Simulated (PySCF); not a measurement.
Compounds:

A. SMILES [SiH3]Cc1ccoc1
B. SMILES C=C1[SiH2]OC=C1C
C. `[H]/N=C\c1cncc(F)c1`

Spectrum 1. 1H NMR (500 MHz, computed): δ 6.72 (s, 1H), 5.97 (br s, 1H), 5.61 (br s, 1H), 5.30 (s, 2H), 1.86 (s, 3H). 13C{1H} NMR (computed): δ 159.8 (CH), 153.2 (C), 124.9 (C), 123.2 (CH2), 12.0 (CH3).

Spectrum 2. 1H NMR (500 MHz, computed): δ 12.30 (br s, 1H), 9.05 (s, 1H), 8.91 (m, 1H), 8.49 (s, 1H), 7.44 (m, 1H). 13C{1H} NMR (computed): δ 170.3 (C), 169.3 (CH), 146.3 (CH), 145.9 (CH), 132.7 (C), 129.8 (CH).

Spectrum 3. 1H NMR (500 MHz, computed): δ 7.45 (m, 1H), 7.33 (m, 1H), 6.52 (m, 1H), 3.93 (t, 3H), 2.17 (q, 2H). 13C{1H} NMR (computed): δ 148.2 (CH), 142.9 (CH), 129.9 (C), 118.1 (CH), 8.7 (CH2).

All values are calculated (PySCF 2.14): GFN2-xTB structure, NMR shieldings at PBE0/pcSseg-1/GIAO. In vacuum, averaged over atoms made equivalent by symmetry, fast rotation or ring inversion, one computed conformer, non-relativistic Hamiltonian.

Chemical shifts δ = σref − σ; 1H (31.72 ppm), 13C (186.93 ppm) vs TMS, all at this level. Splittings of carbon signals by F and P are missing where no couplings were computed. Where no couplings were computed, multiplicities follow the n + 1 count of equivalent neighbours, and m marks all less simple cases (inequivalent or close neighbours, rings, F or P nearby). Shifts are as computed. Against solution values, carbons near 30 ppm lie about +3 ppm off and those near 130 ppm about +5 ppm. Of 1211 compounds with measured shifts, 218 miss one by over three times the rms of a fit or turn the order of signals round; such compounds aren't used in these exercises. OH and NH positions are gas-phase values without hydrogen bonding to other molecules.

Question: Match each spectrum to its structure.

Answer: 1–B, 2–C, 3–A.

- Spectrum 1 (B): 5 13C signals; δC 159.8 is an alkene carbon bearing oxygen; δC 153.2 is a fully substituted alkene carbon.
- Spectrum 2 (C): 6 13C signals; δC 170.3 is an aromatic carbon bearing fluorine; δC 146.3 is an aromatic CH next to a ring nitrogen.
- Spectrum 3 (A): 5 13C signals; δC 8.7 is an sp3 CH2 bonded to Si, on an aromatic ring; δH 7.45 is the hydrogen on an aromatic CH next to the ring oxygen.

Cost: 3 timed runs behind this (PBE0/pcSseg-1 NMR shielding; inputs of 14 to 15 atoms) needed 17 to 73 s of wall time each, on one thread of AMD EPYC 9R45 (where recorded). Some hosts were shared with other jobs.
